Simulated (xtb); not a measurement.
xtb input (GFN2-xTB):

```bash
xtb mol.xyz --gfn 2 --sp --chrg 1 --uhf 1
```
mol.xyz:
```
3

Cd     0.00000000     0.00000000     0.00000000
Cl     0.00000000     0.00000000     2.31670480
Cl    -0.00000000    -0.00000000    -2.31670480
```

End of the output:

```
         :::::::::::::::::::::::::::::::::::::::::::::::::::::
         ::                     SUMMARY                     ::
         :::::::::::::::::::::::::::::::::::::::::::::::::::::
         :: total energy              -9.203103738581 Eh    ::
         :: gradient norm              0.009997008202 Eh/a0 ::
         :: HOMO-LUMO gap              3.977196127411 eV    ::
         ::.................................................::
         :: SCC energy                -9.206149988550 Eh    ::
         :: -> isotropic ES            0.169474989057 Eh    ::
         :: -> anisotropic ES         -0.006901691727 Eh    ::
         :: -> anisotropic XC          0.003107580631 Eh    ::
         :: -> dispersion             -0.001659747607 Eh    ::
         :: repulsion energy           0.003046249969 Eh    ::
         :: add. restraining           0.000000000000 Eh    ::
         :: total charge               1.000000000000 e     ::
         :::::::::::::::::::::::::::::::::::::::::::::::::::::

           -------------------------------------------------
          |                Property Printout                |
           -------------------------------------------------

    * Orbital Energies and Occupations

         #    Occupation            Energy/Eh            Energy/eV
      -------------------------------------------------------------
         1        2.0000           -1.2800115             -34.8309
         2        2.0000           -1.2556835             -34.1689
         3        2.0000           -0.7502380             -20.4150
         4        2.0000           -0.6740097             -18.3407
         5        2.0000           -0.6740097             -18.3407
         6        1.9949           -0.6677074             -18.1692
         7        1.5026           -0.6627049             -18.0331
         8        1.5026           -0.6627049             -18.0331 (HOMO)
         9                         -0.5165457             -14.0559 (LUMO)
        10                         -0.2886022              -7.8533
        11                         -0.2886022              -7.8533
        12                         -0.2129554              -5.7948
        13                         -0.2122389              -5.7753
        14                         -0.2122389              -5.7753
Note: The following floating-point exceptions are signalling: IEEE_UNDERFLOW_FLAG IEEE_DENORMAL
normal termination of xtb
        15                         -0.2116980              -5.7606
        16                         -0.2116980              -5.7606
        17                         -0.2102697              -5.7217
        18                         -0.2102697              -5.7217
        19                         -0.2102694              -5.7217
       ...                                ...                  ...
        22                          0.5244068              14.2698
      -------------------------------------------------------------
                  HL-Gap            0.1461593 Eh            3.9772 eV
             Fermi-level           -0.6261603 Eh          -17.0387 eV

     #   Z          covCN         q      C6AA      α(0)
     1  48 Cd       1.544     0.489   189.668    26.435
     2  17 Cl       0.772     0.255    91.716    14.650
     3  17 Cl       0.772     0.255    91.716    14.650

 Mol. C6AA /au·bohr⁶  :       1074.767905
 Mol. C8AA /au·bohr⁸  :      65411.149531
 Mol. α(0) /au        :         55.734051

Wiberg/Mayer (AO) data.
largest (>0.10) Wiberg bond orders for each atom

 ---------------------------------------------------------------------------
     #   Z sym  total        # sym  WBO       # sym  WBO       # sym  WBO
 ---------------------------------------------------------------------------
     1  48 Cd   1.875 --     2 Cl   0.938     3 Cl   0.938
     2  17 Cl   1.385 --     1 Cd   0.938     3 Cl   0.448
     3  17 Cl   1.385 --     1 Cd   0.938     2 Cl   0.448
 ---------------------------------------------------------------------------

Topologies differ in total number of bonds
Writing topology from bond orders to xtbtopo.mol

molecular dipole:
                 x           y           z       tot (Debye)
 q only:        0.000       0.000      -0.000
   full:        0.000      -0.000      -0.000       0.000
molecular quadrupole (traceless):
                xx          xy          yy          xz          yz          zz
 q only:       -4.893       0.000      -4.893       0.000       0.000       9.785
  q+dip:       -5.540       0.000      -5.540      -0.000       0.000      11.080
   full:       -3.522      -0.000      -3.522      -0.000       0.000       7.043

           -------------------------------------------------
          | TOTAL ENERGY               -9.203103738581 Eh   |
          | GRADIENT NORM               0.009997008202 Eh/α |
          | HOMO-LUMO GAP               3.977196127411 eV   |
           -------------------------------------------------

------------------------------------------------------------------------
------------------------------------------------------------------------
 total:
 SCF:
```
